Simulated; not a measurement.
Reactions of C2H7AlBF (`FBC[CH2][AlH2]`).

Calculated with an electronic-structure code (gas phase, PBE0-D4/def2-TZVP geometries, no zero-point term in ΔE). CCSD(T)/CBS is the MP2 limit (def2-TZVPP, def2-QZVPP) plus CCSD(T) − MP2 in def2-TZVPP, frozen cores. This one scheme is used for every species. DFT in def2-TZVPP. B3LYP here is the variant with VWN-RPA as its local correlation; programs differ in this. Elements past krypton have def2 core potentials. For Ge, Sn outer-core shells are correlated without core-valence functions, which leaves a few kJ/mol of doubt a bond. Scalar relativity is left out up to krypton. Each species was taken in one conformer, which may not be the lowest.

| reaction | ωB97X-V (kJ/mol) | ωB97M-V (kJ/mol) | B3LYP-D4 (kJ/mol) | HF/CBS(def2) (kJ/mol) |
| --- | --- | --- | --- | --- |
| `FBC[CH2][AlH2]` + `[NH2][GeH2][OH]` → `[NH2][GeH2][O]BF` + `C[CH2][AlH2]` | -163 | -162 | -166 | -184 |
| `FBC[CH2][AlH2]` + `N[CH2][SnH3]` → `FBN[CH2][SnH3]` + `C[CH2][AlH2]` | -138 | -138 | -145 | -149 |
| `FBC[CH2][AlH2]` + H₂ → `C[CH2][AlH2]` + `BF` | -15 | -10 | -14 | -46 |
| `FBC[CH2][AlH2]` + `[SiH3]N[SiH3]` → `FBN([SiH3])[SiH3]` + `C[CH2][AlH2]` | -120 | -120 | -122 | -128 |

(1) Give the CCSD(T)/CBS values in the same order. (Estimate.)

Largest T1 diagnostic: 0.013, for `BF`.

## Answers

(1) The program gave: -159, -137, -11, -119 kJ/mol.

Wall times of runs on species here (2 to 12 atoms): PBE0-D4/def2-TZVPP single point (10 runs), 0.05 to 6.5 s each; wB97X-V/def2-TZVPP single point (10 runs), 0.15 to 17 s each; MP2/def2-QZVPP single point (7 runs), 12 to 55 s each; PBE0-D4/def2-TZVP vibrational analysis (9 runs), 0.15 s to 3.5 min each. They ran on 2 to 4 threads of various Arm Neoverse processors (where recorded). Some hosts were shared, and the program was a development build.
